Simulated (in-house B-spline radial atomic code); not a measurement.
Whole-atom quantities along the 38-electron series, configuration 1s2 2s2 2p6 3s2 3p6 3d10 4s2 4p6 4d3/2(2). Breit and QED terms are first order and not part of the total energy; the density at the nucleus is averaged over the nuclear charge. Computed with a radial B-spline atomic code at the basis-set limit: Dirac-Hartree-Fock, jj configuration that fills j = l - 1/2 first, finite nuclei.

```tsv
ion	Z	E/Z² (Eh)	Σ<r²> (bohr²)	n(0)/Z³ (bohr⁻³)	Lamb diamagnetic shielding (ppm)	repulsion over attraction	Breit energy (eV)	self-energy (eV)	vacuum polarisation (eV)
Dy28+	66	-2.7042	3.8873	2.4053	7427.82	0.10431	306.54	247.87	-39.847
Ho29+	67	-2.7182	3.7133	2.4966	7579.99	0.1028	322.64	262.13	-42.745
Er30+	68	?	?	?	?	?	?	?	?
Tm31+	69	-2.746	3.398	2.6848	7888.78	0.099878	356.64	292.62	-49.096
Yb32+	70	-2.7597	3.2549	2.7743	8045.46	0.098459	374.57	308.91	-52.563
Lu33+	71	-2.7732	3.1204	2.872	8203.8	0.097067	393.14	325.94	-56.25
Hf34+	72	?	?	?	?	?	?	?	?
Ta35+	73	-2.8002	2.8747	3.1078	8525.79	0.094362	432.27	362.32	-64.352
W36+	74	-2.8136	2.7623	3.2304	8689.49	0.093048	452.86	381.75	-68.781
Re37+	75	-2.8269	2.6561	3.362	8855.12	0.091757	474.16	402.04	-73.489
Os38+	76	?	?	?	?	?	?	?	?
Ir39+	77	-2.8534	2.4606	3.6409	9192.39	0.089246	518.94	445.35	-83.795
Pt40+	78	-2.8666	2.3705	3.7898	9364.19	0.088023	542.46	468.45	-89.43
Au41+	79	-2.8798	2.2851	3.9506	9538.25	0.086821	566.77	492.57	-95.422
Hg42+	80	-2.893	2.2039	4.1149	9714.61	0.08564	591.87	517.76	-101.78
Tl43+	81	-2.9062	2.1268	4.2936	9893.42	0.084477	617.8	544.07	-108.54
Pb44+	82	-2.9194	2.0535	4.4773	10074.7	0.083334	644.56	571.53	-115.72
Bi45+	83	-2.9326	1.9836	4.6732	10258.7	0.082209	672.19	600.2	-123.35
Po46+	84	-2.9458	1.9171	4.8714	10445.3	0.081101	700.71	630.13	-131.44
At47+	85	-2.9591	1.8536	5.1084	10634.9	0.080009	730.15	661.37	-140.09
Rn48+	86	-2.9723	1.793	5.2796	10827	0.078937	760.48	693.95	-149.13
Fr49+	87	-2.9857	1.7352	5.5286	11022.6	0.077877	791.81	727.98	-158.87
Ra50+	88	-2.9991	1.6799	5.781	11221.4	0.076833	824.13	763.52	-169.22
Ac51+	89	-3.0126	1.627	6.0912	11424	0.0758	857.49	800.66	-180.32
```

(1) Fill in the row of Er30+.

(2) Fill in the row of Hf34+.

(3) Fill in the row of Os38+.

(4) With what power of Z does the column «Σ<r²> (bohr²)» change over this range?

## Answers

(1) E/Z² (Eh): -2.7322; Σ<r²> (bohr²): 3.5505; n(0)/Z³ (bohr⁻³): 2.583; Lamb diamagnetic shielding (ppm): 7733.59; repulsion over attraction: 0.10133; Breit energy (eV): 339.34; self-energy (eV): 277.03; vacuum polarisation (eV): -45.819.

(2) E/Z² (Eh): -2.7868; Σ<r²> (bohr²): 2.9939; n(0)/Z³ (bohr⁻³): 2.9892; Lamb diamagnetic shielding (ppm): 8363.92; repulsion over attraction: 0.095702; Breit energy (eV): 412.37; self-energy (eV): 343.73; vacuum polarisation (eV): -60.181.

(3) E/Z² (Eh): -2.8402; Σ<r²> (bohr²): 2.5557; n(0)/Z³ (bohr⁻³): 3.4916; Lamb diamagnetic shielding (ppm): 9022.68; repulsion over attraction: 0.090491; Breit energy (eV): 496.18; self-energy (eV): 423.23; vacuum polarisation (eV): -78.479.

(4) A fit of the logarithm of its size against log Z from Z = 66 to 89 has slope -2.91. Unscreened non-relativistic hydrogenic orbitals would give -2.

Timing: 24 timed runs behind this took 0.34 to 1.3 s of wall time each (median 0.53 s), on one thread (processor not recorded).
